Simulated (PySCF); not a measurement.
# Gd(III) with different ligands

Computed with PySCF 2.14.0, BP86, def2-SVP on the ligands, density fitting, scalar-relativistic core potentials, no spin-orbit coupling, vacuum. The metal has lcecp-1-SVP with ECP53. Each complex is relaxed within the symmetry of a template of the same shape. Distances are means of the shortest metal–ligand contacts, charges and spins Mulliken's; removal energies are rigid, with the ligand's formal charge and no counterpoise, so too large; for an anion taken off a cation in vacuum most of it is the attraction of opposite charges, and multiply charged cations can part far more cheaply with an electron moved from ligand to metal. lcecp potentials hold a fixed number of 4f electrons in the core, out of states, spins and gaps.

| complex | point group | M–first ligand (Å) | charge on M (e) | removal of one first-named ligand (eV) | strongest infrared band, degenerate modes summed (cm⁻¹) | unstable modes (below −25 cm⁻¹) |
| --- | --- | --- | --- | --- | --- | --- |
| [Gd(CN)2]+ | C2v | 2.274 | 1.46 | 13.64 | 2140 | 0 |
| [Gd(HCOO)2]+ | D2d | 2.272 | 1.36 | 15.15 | – | 2 (soft) |

Question: What does the calculation give for [Gd(SH)2]+?

Answer: point group: C2v, M–first ligand (Å): 2.518, charge on M (e): 1.03, removal of one first-named ligand (eV): 14.58, strongest infrared band, degenerate modes summed (cm⁻¹): 355, unstable modes (below −25 cm⁻¹): 0.
```xyz
5

Gd   -0.0052   -1.4894    0.4190
S    -0.0003    0.4589    2.0144
H     0.0038    1.4689    1.0909
S    -0.0003   -0.6586   -1.9582
H     0.0038    0.6847   -1.6967
```

Members with unstable modes aren't minima as they stand: saddle points kept by symmetry or, where the modes are soft, flat surfaces and noise. Moved off a saddle point of the template and relaxed again: [Gd(CN)2]+, [Gd(SH)2]+. One start shape was tried for each, so a minimum needn't be the lowest isomer.

Time and hardware: 12 timed runs behind this (inputs of 5 to 9 atoms) took 1.4 s to 2.9 min of wall time each (median 33 s), on 2 threads of various Arm Neoverse and Intel Xeon processors. The hosts were shared with other jobs, which can slow a run.
